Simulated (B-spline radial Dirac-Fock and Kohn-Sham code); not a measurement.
Model: Dirac-Fock energy differences between relaxed states, corrected for Breit and QED terms. Program: a B-spline atomic structure program. No correlation.

**Question.** Identify the element and charge state from the binding energies below (tabulated ground configuration; the least bound level is included).

```tsv
level	binding energy (eV)
1s	2510.0
2s	266.2
2p1/2	201.3
2p3/2	200.1
3s	44.73
3p	33.30
```

**Answer.** S²⁺: Z = 16 with 14 electrons, [Ne] 3s2 3p2. The hydrogen-like estimate √(E/Ry) = 13.6 for the K level lies 2.4 below Z; the outermost level, at 33.30 eV, points to the charge.

**Question.** Identify the element and charge state from the binding energies below (tabulated ground configuration; the least bound level is included).

| level | binding energy (eV) |
| --- | --- |
| 1s | 115626.7 |
| 2p1/2 | 25538.8 |
| 2p3/2 | 22091.0 |
| 3s | 10258.1 |
| 3p1/2 | 9958.4 |
| 3p3/2 | 9053.8 |
| 3d | 8606.8 |

**Answer.** Th⁷¹⁺: Z = 90 with 19 electrons, [Ar] 3d1. The hydrogen-like estimate √(E/Ry) = 92.2 for the K level lies 2.2 above Z (screening lowers it, relativity raises it); the outermost level, at 8606.8 eV, points to the charge.

**Question.** Identify the element and charge state from the binding energies below (tabulated ground configuration; the least bound level is included).

```csv
level,binding energy (eV)
K,116494.0
L3,18050.7
N3,1870.0
N4,1605.0
N5,1560.8
N6,1212.7
O1,1050.4
```

**Answer.** U³⁰⁺: Z = 92 with 62 electrons, [Kr] 4d10 4f14 5s2. The hydrogen-like estimate √(E/Ry) = 92.5 for the K level lies 0.5 above Z (screening lowers it, relativity raises it); the outermost level, at 1050.4 eV, points to the charge.

Values without a named source are computed, but for edge energies of neutral atoms, which are taken from tables.
